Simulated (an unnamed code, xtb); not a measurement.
PBE against PBE0 for CH6F2Si2 (SMILES F[SiH2][C@H](F)[SiH3]), multiplicity 1. Each level is taken at its own relaxed geometries (xtb for GFN2-xTB; the unnamed code for the rest; where no basis is named, def2-TZVP; DFT functionals carry a dispersion term only where D3 is named).

The structure compared is the lowest at PBE0 among those that both levels reach and that pass the checks made (modes over 15 cm⁻¹, clear bonding, no singlet with degenerate open orbitals and, where defined, T1 under 0.022 for singlets or 0.03 for open shells and <S²> within 0.1 of the pure value). Its geometry at PBE:

```xyz
11

F      1.8157    -0.0954    -1.4972
Si     1.4995     0.6327    -0.0860
C     -0.0087    -0.1583     0.7360
F      0.3613    -1.3973     1.3406
Si    -1.5164    -0.4660    -0.3986
H      1.1848     2.0658    -0.3673
H      2.7030     0.4851     0.7812
H     -0.3265     0.5241     1.5497
H     -2.6520    -0.9883     0.4190
H     -1.8990     0.8437    -1.0131
H     -1.1618    -1.4462    -1.4644
```
Charge 0, spin multiplicity 1.

```csv
quantity,GFN2-xTB,PBE,PBE0
"F[SiH2][C@@H](F)[SiH3] (C1) above F[SiH2][C@H](F)[SiH3] (C1) [another conformation, F–C–Si–F torsions 177° against 77°] (kcal/mol)",-0.6,0.4,[?]
mean C–H bond (Å),1.096,1.109,[?]
mean C–Si bond (Å),1.916,1.901,[?]
mean F–C bond (Å),1.404,1.427,[?]
mean F–Si bond (Å),1.610,1.619,[?]
mean Si–H bond (Å),1.458,1.493,[?]
highest mode (cm⁻¹),2907,2928,[?]
harmonic zero-point energy (kcal/mol),38.59,38.90,[?]
```

Problem. Estimate the withheld PBE0 values from the levels shown.

Solution. 
- F[SiH2][C@@H](F)[SiH3] (C1) above F[SiH2][C@H](F)[SiH3] (C1) [another conformation, F–C–Si–F torsions 177° against 77°] (kcal/mol), PBE0: 0.4
- mean C–H bond (Å), PBE0: 1.101
- mean C–Si bond (Å), PBE0: 1.890
- mean F–C bond (Å), PBE0: 1.406
- mean F–Si bond (Å), PBE0: 1.600
- mean Si–H bond (Å), PBE0: 1.484
- highest mode (cm⁻¹), PBE0: 3017
- harmonic zero-point energy (kcal/mol), PBE0: 40.31

PBE − PBE0: F[SiH2][C@@H](F)[SiH3] (C1) above F[SiH2][C@H](F)[SiH3] (C1) [another conformation, F–C–Si–F torsions 177° against 77°] (kcal/mol) 0.0; mean C–H bond (Å) +0.008; mean C–Si bond (Å) +0.011; mean F–C bond (Å) +0.021; mean F–Si bond (Å) +0.019; mean Si–H bond (Å) +0.009; highest mode (cm⁻¹) -89; harmonic zero-point energy (kcal/mol) -1.41.

Energy differences are electronic, without zero-point terms. The ab initio and DFT runs are restricted. Only some starts were tried; other isomers or loose complexes may lie lower. Modes are matched by rank, not by symmetry. 

PBE0 is itself an approximate functional, so these are differences between two approximations. Differences are taken before rounding.
Bonds are judged by distance (1.2 times the sum of covalent radii, 1.32 for bridging hydrogen, 1.5 where pieces are held stiffly; atoms across a flat four-ring of two O, N, S or halogen bridges, and doubly bridged s-block atoms, are not joined).
